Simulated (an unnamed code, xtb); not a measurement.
Bond length: GFN2-xTB against PBE0 for 8 species with O–H bonds (Å; each level at its own relaxed geometries; xtb for GFN2-xTB; the unnamed code for the rest; where no basis is named, def2-TZVP; DFT functionals carry a dispersion term only where D3 is named).

```
species                                               quantity  GFN2-xTB
-----------------------------------------------  -------------  --------
C2H8OSi (SMILES CC[SiH2]O), singlet              mean O–H bond     0.953
C2H10OSi2 (SMILES OCC([SiH3])[SiH3]), singlet    mean O–H bond     0.963
CH8OSi2 (SMILES OC[SiH2][SiH3]), singlet         mean O–H bond     0.962
[C3H11OSi]+ (SMILES C[Si](C)(C)[OH2+]), singlet  mean O–H bond     0.964
Ge(CH3)3(OH), singlet                            mean O–H bond     0.954
ClH5O2Si2 (SMILES O[SiH2]O[SiH2]Cl), singlet     mean O–H bond     0.955
ClH5OSi2 (SMILES O[Si@@H]([SiH3])Cl), singlet    mean O–H bond     0.955
[B3H4O3]+ (SMILES B1OB[OH+]BO1), singlet         mean O–H bond     0.968
```

Question: In which direction, and by how much, should these GFN2-xTB values differ from PBE0?

Answer: Over these rows GFN2-xTB lies above PBE0 in 2 and below it in 6. Mean signed difference -0.003 Å (median -0.004), mean absolute 0.004 Å. Range: -0.005 (C2H8OSi (SMILES CC[SiH2]O), singlet) to +0.002 (C2H10OSi2 (SMILES OCC([SiH3])[SiH3]), singlet); nearest: C2H10OSi2 (SMILES OCC([SiH3])[SiH3]), singlet; CH8OSi2 (SMILES OC[SiH2][SiH3]), singlet.

| species | quantity | GFN2-xTB | PBE | PBE0 | GFN2-xTB − PBE0 |
|---|---|---|---|---|---|
| C2H8OSi (SMILES CC[SiH2]O), singlet | mean O–H bond | 0.953 | 0.969 | 0.957 | -0.005 |
| Ge(CH3)3(OH), singlet | mean O–H bond | 0.954 | 0.971 | 0.959 | -0.005 |
| ClH5O2Si2 (SMILES O[SiH2]O[SiH2]Cl), singlet | mean O–H bond | 0.955 | 0.970 | 0.959 | -0.004 |
| ClH5OSi2 (SMILES O[Si@@H]([SiH3])Cl), singlet | mean O–H bond | 0.955 | 0.971 | 0.959 | -0.004 |
| [B3H4O3]+ (SMILES B1OB[OH+]BO1), singlet | mean O–H bond | 0.968 | 0.983 | 0.972 | -0.004 |
| [C3H11OSi]+ (SMILES C[Si](C)(C)[OH2+]), singlet | mean O–H bond | 0.964 | 0.979 | 0.968 | -0.003 |
| C2H10OSi2 (SMILES OCC([SiH3])[SiH3]), singlet | mean O–H bond | 0.963 | 0.972 | 0.960 | +0.002 |
| CH8OSi2 (SMILES OC[SiH2][SiH3]), singlet | mean O–H bond | 0.962 | 0.973 | 0.961 | +0.002 |

PBE0 is itself an approximate functional, so these are differences between two approximations. How the rows were picked: each rests on the lowest structure that PBE0 found for a species, here main-group singlets alone whose bonds of this kind lie within 0.06 Å of each other, and only if it has the bonds drawn (isomer and cluster sets apart). 89 such values of this class stand on points that pass the checks (modes over 15 cm⁻¹, clear bonding, no singlet with degenerate open orbitals and, where defined, T1 under 0.022 for singlets or 0.03 for open shells and <S²> within 0.1 of the pure value); species with a large T1 in CCSD(T) are not taken. For 34 of them GFN2-xTB reaches like points (same bonds, angles within 12°, torsions within 30°, angle sums at three-coordinate atoms within 8°) that pass too; the other 55 are left out, so the spread may be understated. These 8, one a species, are a random draw from those not tabulated elsewhere. Differences are taken before rounding.
